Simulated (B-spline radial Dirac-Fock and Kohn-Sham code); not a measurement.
Compton profile of Bk⁸⁰⁺

System: berkelium as Bk⁸⁰⁺ in the configuration [Ne] 3s2 3p5.

The computed values come from a radial atomic solver: the impulse approximation on relativistic Hartree-Fock (Dirac-Fock) wave functions, averaged over the configuration. pz is in atomic units of momentum; subshell profiles are per electron, for a selection of subshells; open shells are spread over both j values by their weights.

| pz | J total | J 2p1/2 | J 3p1/2 | J 3p3/2 |
| --- | --- | --- | --- | --- |
| 5 | 0.3627 | 0.0116 | 0.0284 | 0.0312 |
| 7 | 0.3334 | 0.0116 | 0.0272 | 0.0293 |
| 10 | 0.2793 | 0.0115 | 0.0235 | 0.0239 |
| 15 | 0.1917 | 0.0111 | 0.0142 | 0.0123 |
| 20 | 0.1337 | 0.0103 | 0.00641 | 0.00463 |
| 30 | 0.07957 | 0.00795 | 0.00141 | 0.00173 |
| 40 | 0.04982 | 0.00536 | 0.00122 | 0.00154 |
| 60 | 0.02006 | 0.00204 | 0.000692 | 0.000525 |
| 100 | 0.005283 | 0.000322 | 0.000113 | 4.36e-05 |

Q: What is the peak value J(0), and which subshell contributes most to it?

A: J(0) = 0.3953. The 3p3/2 subshell gives the largest part, 27 %.

Mean momentum ⟨p⟩ by subshell (a.u.): 1s1/2 124, 2s1/2 44.4, 2p1/2 57.1, 2p3/2 44.5, 3s1/2 23.5, 3p1/2 27.7, 3p3/2 24.1.
